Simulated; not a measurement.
`C#[C][GeH2][SbH2]` + `C[SiH](O)F` → `C[SiH](O)[SbH2]` + `C#[C][GeH2][F]`  (redistribution)

Isolated molecules relaxed with PBE0-D4/def2-TZVP; ΔE leaves out vibrations. CCSD(T)/CBS is the MP2 limit (def2-TZVPP, def2-QZVPP) plus CCSD(T) − MP2 in def2-TZVPP, frozen cores. Functionals use def2-TZVPP. B3LYP here is the variant with VWN-RPA as its local correlation; programs differ in this. def2 core potentials past Kr. For Ge, Sb outer-core shells are correlated without core-valence functions, which leaves a few kJ/mol of doubt a bond. Scalar relativity is left out up to krypton. One conformer a species, not always the lowest.

| level | ΔE (kcal/mol) | difference from CCSD(T)/CBS |
| --- | --- | --- |
| r2SCAN-D4 | 30.4 | -0.6 |
| PBE0-D4 | 29.6 | -1.4 |
| B3LYP-D4 | 30.4 | -0.6 |
| ωB97X-V | 29.0 | -2.0 |
| B2PLYP | 30.7 | -0.3 |
| PBE | 28.8 | -2.2 |
| r2SCAN | 30.5 | -0.5 |
| PBE0 | 29.9 | -1.1 |
| B3LYP | 30.8 | -0.2 |
| HF/def2-TZVPP | 31.0 | 0.0 |
| MP2/def2-TZVPP | 30.9 | -0.1 |
| SCS-MP2/def2-TZVPP | 30.2 | -0.8 |
| CCSD(T)/def2-TZVPP | 30.3 | -0.7 |
| HF/def2-QZVPP | 31.0 | 0.0 |
| MP2/def2-QZVPP | 31.3 | 0.3 |
| HF/CBS(def2) | 31.0 | 0.0 |
| CCSD(T)/CBS | 31.0 | 0 |

Largest T1 diagnostic among the species: 0.013.

From PBE to PBE0 (25 % exact exchange), in def2-TZVPP and without D4, ΔE moves by +1.1 kcal/mol.

CCSD(T)/CBS has its own doubt, a few kJ/mol and more with outer-core shells, so smaller differences from it don't rank the levels.

Wall-clock times of runs on species here (7 to 11 atoms): PBE0-D4/def2-TZVPP single point (4 runs), 2 to 3.5 s each; B3LYP-D4/def2-TZVPP single point (4 runs), 3 to 5.5 s each; PBE0-D4/def2-TZVP relaxation (4 runs), 16 to 49 s each; PBE0-D4/def2-TZVP vibrational analysis (3 runs), 82 s to 2.2 min each. They ran on 2 to 4 threads of Arm Neoverse V1 or virtual AMD Turin (where recorded). Some hosts were shared, so the times are rough. The program was a development build.
